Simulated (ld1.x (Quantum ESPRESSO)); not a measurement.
# fluorine (F) RRKJ: all-electron and pseudo phase curves

fluorine, norm-conserving RRKJ (Kleinman–Bylander form), made with ld1.x (Quantum ESPRESSO) 7.5 (PBEsol, scalar-relativistic). Core [He], reference 2s2 2p5. Waves: 2s (bound): rc 0.55 bohr; 3d channel at 0.35 Ry: rc 0.95 bohr; 2p (bound): rc 1.00 bohr. Local part: the p channel. Core correction: a·sin(br)/r model core, default radius (core density twice the valence density). rho0 = 0.001.

The phase is arctan(r·u′/u) with u = r·R(r), unwrapped; energies in Ry, scanned from -4 to 5 Ry. A pole is an energy at which the radial function vanishes at the test radius. The pseudo phase is shifted by a multiple of π to meet the all-electron one at the reference energy, and phase errors are pseudo minus all-electron; the curves can meet again beyond the range given. Levels narrower than the energy grid can be missing from the lists of poles.

Problem. For each channel, where are the poles, and over which energies does the pseudopotential scatter like the atom?

Solution.

```json
{"channel": "s", "radius (bohr)": "1.10", "reference energy (Ry)": "-2.18", "poles, all-electron": "2.92", "poles, pseudo": "2.95", "unbroken range about the reference energy with phases within 0.05 rad": "the whole range", "phase error 1 Ry above the reference energy (rad)": "+0.000"}
{"channel": "p", "radius (bohr)": "1.10", "reference energy (Ry)": "-0.81", "poles, all-electron": "3.05", "poles, pseudo": "3.16", "unbroken range about the reference energy with phases within 0.05 rad": "the whole range", "phase error 1 Ry above the reference energy (rad)": "+0.002"}
{"channel": "d", "radius (bohr)": "1.10", "reference energy (Ry)": "0.35", "poles, all-electron": "none", "poles, pseudo": "none", "unbroken range about the reference energy with phases within 0.05 rad": "the whole range", "phase error 1 Ry above the reference energy (rad)": "-0.000"}
```

Phases in the p channel:

| E (Ry) | all-electron | pseudo |
| --- | --- | --- |
| -4.00 | 0.949 | 0.952 |
| -3.52 | 0.870 | 0.874 |
| -3.04 | 0.762 | 0.766 |
| -2.56 | 0.608 | 0.612 |
| -2.08 | 0.383 | 0.386 |
| -1.60 | 0.063 | 0.065 |
| -1.12 | -0.325 | -0.325 |
| -0.64 | -0.688 | -0.688 |
| -0.16 | -0.961 | -0.960 |
| 0.32 | -1.148 | -1.146 |
| 0.80 | -1.278 | -1.275 |
| 1.28 | -1.372 | -1.368 |
| 1.76 | -1.443 | -1.437 |
| 2.24 | -1.499 | -1.492 |
| 2.72 | -1.544 | -1.536 |
| 3.20 | -1.582 | -1.573 |
| 3.68 | -1.615 | -1.605 |
| 4.16 | -1.645 | -1.634 |
| 4.64 | -1.672 | -1.659 |

The run behind this took 0.84 s on one thread (processor not recorded).
